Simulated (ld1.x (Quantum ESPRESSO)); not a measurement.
Logarithmic derivatives: Cu, PAW

* Element: copper (Cu)
* Generator: ld1.x (Quantum ESPRESSO) 7.5
* Type: PAW
* Functional: PBE
* Relativity: scalar-relativistic
* Frozen core: [Ar]
* Valence charge: 11
* Reference configuration: 3d9 4s2 4p0
* Partial waves: 4s (bound): rcut 2.30, rcutus 2.45 bohr; 4s channel at 0.35 Ry: rcut 2.30, rcutus 2.45 bohr; 4p (bound, empty): rcut 2.60, rcutus 3.00 bohr; 4p channel at 1.95 Ry: rcut 2.60, rcutus 3.00 bohr; 3d (bound): rcut 1.35, rcutus 1.75 bohr; 3d channel at 1.3 Ry: rcut 1.35, rcutus 1.75 bohr
* Local potential: all-electron potential smoothed inside 2.60 bohr (lloc = -1)
* Core correction: Bessel-smoothed model core inside 1.80 bohr
* Augmentation charge: BESSEL, radius 1.45 bohr

The phase is arctan(r·u′/u) with u = r·R(r), unwrapped; energies in Ry, scanned from -3 to 5 Ry. A pole is an energy at which the radial function vanishes at the test radius. The pseudo phase is shifted by a multiple of π to meet the all-electron one at the reference energy, and phase errors are pseudo minus all-electron; the curves can meet again beyond the range given. Levels narrower than the energy grid can be missing from the lists of poles.

Problem. For each channel, where are the poles, and over which energies does the pseudopotential scatter like the atom?

Solution.

| channel | radius (bohr) | reference energy (Ry) | poles, all-electron | poles, pseudo | unbroken range about the reference energy with phases within 0.05 rad | phase error 1 Ry above the reference energy (rad) |
| --- | --- | --- | --- | --- | --- | --- |
| s | 3.24 | -0.43 | 0.15, 4.70 | 0.15, 4.35 | below 4.8 | -0.000 |
| p | 3.24 | -0.09 | 0.94 | 0.94, 4.92 | below 2.8 | -0.001 |
| d | 3.24 | -0.70 | -0.68, 2.37 | -0.68, 2.38 | below 4.1 | +0.000 |

Phases in the p channel:

```tsv
E (Ry)	all-electron	pseudo
-3.00	1.384	1.383
-2.76	1.375	1.374
-2.52	1.364	1.363
-2.28	1.352	1.351
-2.04	1.337	1.336
-1.80	1.319	1.318
-1.56	1.295	1.295
-1.32	1.264	1.264
-1.08	1.221	1.220
-0.84	1.154	1.153
-0.60	1.037	1.036
-0.36	0.783	0.783
-0.12	0.092	0.092
0.12	-0.875	-0.875
0.36	-1.280	-1.280
0.60	-1.448	-1.449
0.84	-1.542	-1.543
1.08	-1.607	-1.608
1.32	-1.660	-1.661
1.56	-1.711	-1.711
1.80	-1.767	-1.767
2.04	-1.839	-1.839
2.28	-1.944	-1.945
2.52	-2.133	-2.140
2.76	-2.555	-2.597
3.00	-3.404	-3.511
3.24	-4.042	-4.119
3.48	-4.311	-4.365
3.72	-4.443	-4.487
3.96	-4.520	-4.561
4.20	-4.572	-4.612
4.44	-4.609	-4.651
4.68	-4.638	-4.683
4.92	-4.662	-4.712
```

Timing: the run behind this needed 0.8 s on one thread (processor not recorded).
